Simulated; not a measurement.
The numbers below are computed, except where a source is named.
Sg+, 105 electrons, occupied as [Rn] 5f14 6d3 7s1 7p1 (not the ground configuration). Code: a radial shooting solver on a logarithmic mesh with Libxc functionals. Model: scalar-relativistic Kohn-Sham, PBE, spin-polarised, spherical densities, finite nucleus; open shells are filled with parallel spins first (spin-orbit coupling, left out, can overturn this in heavy ions); Fermi nuclear charge, rms radius 5.97 fm (estimated from 0.836 A^(1/3) + 0.57 fm).

X-ray form factor f0, the Fourier transform of the density (f0(0) = 105):

sin(theta)/lambda (1/angstrom),f0 (electrons)
0.05,103.626
0.1,100.133
0.15,95.633
0.2,90.821
0.25,85.982
0.3,81.250
0.4,72.441
0.5,64.829
0.6,58.467
0.8,48.748
1,41.772
1.25,35.372
1.5,30.387
2,22.537

Time and hardware: the calculation behind this took 0.49 s of wall time on one thread (processor not recorded).
